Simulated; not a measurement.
```yaml
crystal:
  periodic: [false, false, false]
  atoms:
    - {symbol: C, position_ang: [0.536477, 2.011385, 0.321886]}
    - {symbol: Sn, position_ang: [-0.595897, 0.239199, -0.034247]}
    - {symbol: Al, position_ang: [0.449870, -2.432511, -0.299217]}
    - {symbol: F, position_ang: [-0.382710, -3.762688, 0.126382]}
    - {symbol: H, position_ang: [1.058315, 1.519416, -1.230496]}
    - {symbol: H, position_ang: [0.083716, 2.682859, -0.236293]}
    - {symbol: H, position_ang: [1.271949, 1.797620, 1.009926]}
    - {symbol: H, position_ang: [-1.897401, 0.265499, 1.276620]}
    - {symbol: H, position_ang: [-2.085460, 0.071996, -1.148701]}
    - {symbol: H, position_ang: [1.875063, -2.537283, 0.066932]}
basis:
  gaussian: {orbitals: def2-SVP, final_grid: {core_spheres: 1, valence_spheres: 1, degree: 3}}
hamiltonian: {xc: {name: wB97M-V}}
accuracy: high
scf: {lower_state_search: light}
output: {forces: true}
```

```sh
$ dft run in.yaml --threads 4 --pin off --events-out ev --progress --plain --max-ram 10444MiB
```

Shortened log:

```
Functional definition: wB97M-V
2375 factors; integrals over basis functions are off by at most 2.3e-8 eV
483 factors; integrals over basis functions are off by at most 2.2e-9 eV
mean field evaluation 1: about -16263.1841 eV, gradient 4.5e1 eV
mean field evaluation 2: about -16262.5865 eV, gradient 5.2e1 eV
mean field evaluation 4: about -16267.8713 eV, gradient 2.0e0 eV
mean field evaluation 8: about -16270.5667 eV, gradient 5.8e1 eV
mean field evaluation 16: about -16274.9052 eV, gradient 7.8e-3 eV
mean field -16274.90515644 eV, -598.0917329723 hartree, gradient 8.8e-8 eV, S^2 0.000000; 0 other end points of the search recorded, 0 dependent functions left out
reference -16274.90517226 eV, -598.0917335535 hartree; 28, 28 occupied and 74, 74 virtual orbitals, 2375 factors
Total energy: -16274.90517226 eV, -598.0917335535 hartree
Atom 0 at     0.536477     2.011385     0.321886 Å, force    -1.974262    -8.182936    -2.591000 eV/Å
Atom 1 at    -0.595897     0.239199    -0.034247 Å, force     3.431362     1.797079    -3.378460 eV/Å
Atom 2 at     0.449870    -2.432511    -0.299217 Å, force     1.835164     0.686539     5.598792 eV/Å
Atom 3 at    -0.382710    -3.762688     0.126382 Å, force    -1.014552     0.841608    -0.328565 eV/Å
Atom 4 at     1.058315     1.519416    -1.230496 Å, force    -1.307046     0.242901     3.077529 eV/Å
Atom 5 at     0.083716     2.682859    -0.236293 Å, force     0.160661     2.033889     1.600771 eV/Å
Atom 6 at     1.271949     1.797620     1.009926 Å, force    -1.097272     0.944304    -1.057675 eV/Å
Atom 7 at    -1.897401     0.265499     1.276620 Å, force     0.703938    -0.089300    -0.469825 eV/Å
Atom 8 at    -2.085460     0.071996    -1.148701 Å, force     1.188407     0.435288     0.800783 eV/Å
Atom 9 at     1.875063    -2.537283     0.066932 Å, force    -1.926400     1.290629    -3.252351 eV/Å
Dipole moment:     0.368581    -0.075350    -0.316400 e Å
```

Problem. What is wrong with this run?

Solution. The integration grid is far too coarse. Self-consistency was reached. The result belongs to that input, not to the molecule as meant.
